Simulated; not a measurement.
Reactions of `[NH2][Al]([F])[Cl]`.

Calculated with an electronic-structure code (gas phase, PBE0-D4/def2-TZVP geometries, no zero-point term in ΔE). CCSD(T)/CBS adds triple-zeta CCSD(T) − MP2 to the extrapolated MP2 energy (def2 sets, frozen cores). This one scheme is used for every species. Elements past krypton have def2 core potentials. For Br, Ge, Sn outer-core shells are correlated without core-valence functions, which leaves a few kJ/mol of doubt a bond. Scalar relativity is left out up to krypton. One conformer a species, not always the lowest.

Order these by ΔE at CCSD(T)/CBS, lowest first. (Best estimate.)
A. `[NH2][Al]([F])[Cl]` + `C[SiH2]Cl` → `C[SiH](Cl)[Al]([F])[Cl]` + NH₃
B. `[NH2][Al]([F])[Cl]` + `[SiH3][N]([SiH3])[GeH3]` → `[F][Al]([Cl])[GeH3]` + `NN([SiH3])[SiH3]`
C. `[NH2][Al]([F])[Cl]` + `CC(F)[SiH2]N` → `N[SiH2][Al]([NH2])[F]` + `CC(F)Cl`
D. `[NH2][Al]([F])[Cl]` + `BO[Si](O)(O)O` → `O[Si](O)(O)[O][Al]([F])[Cl]` + `BN`
E. `[NH2][Al]([F])[Cl]` + `NB(S)O[SiH3]` → `[NH2][Al]([NH2])[Cl]` + `FB(S)O[SiH3]`
F. `[NH2][Al]([F])[Cl]` + `[NH2][Ge][Br]` → `[NH2][Al]([Cl])[Br]` + `[NH2][Ge][F]`
G. `[NH2][Al]([F])[Cl]` + `FBBr` → `[NH2][Al]([F])[F]` + `ClBBr`
H. `[NH2][Al]([F])[Cl]` + `[F][Sn]([F])([F])[Br]` → `[F][Al]([Cl])[Br]` + `[NH2][Sn]([F])([F])[F]`

D (-76.6 kJ/mol), H (+21.5 kJ/mol), G (+30.5 kJ/mol), F (+40.9 kJ/mol), E (+57.1 kJ/mol), A (+92.0 kJ/mol), C (+191.0 kJ/mol), B (+260.1 kJ/mol).

Largest T1 diagnostic: 0.014, for `[NH2][Sn]([F])([F])[F]`.

Wall-clock times of runs on species here (4 to 13 atoms): PBE0-D4/def2-TZVP relaxation (25 runs), 2.4 s to 3.1 min each on 2 to 4 threads, plus one NVIDIA H100 GPU for 3 of the runs; PBE0-D4/def2-TZVP vibrational analysis (23 runs), 7.5 s to 4 min each on 2 to 4 threads, plus one NVIDIA H100 GPU for 3 of the runs. They ran on various AMD EPYC, Arm Neoverse and Intel Xeon processors (where recorded). Some hosts and some GPUs were shared with other jobs. The program was a development build.
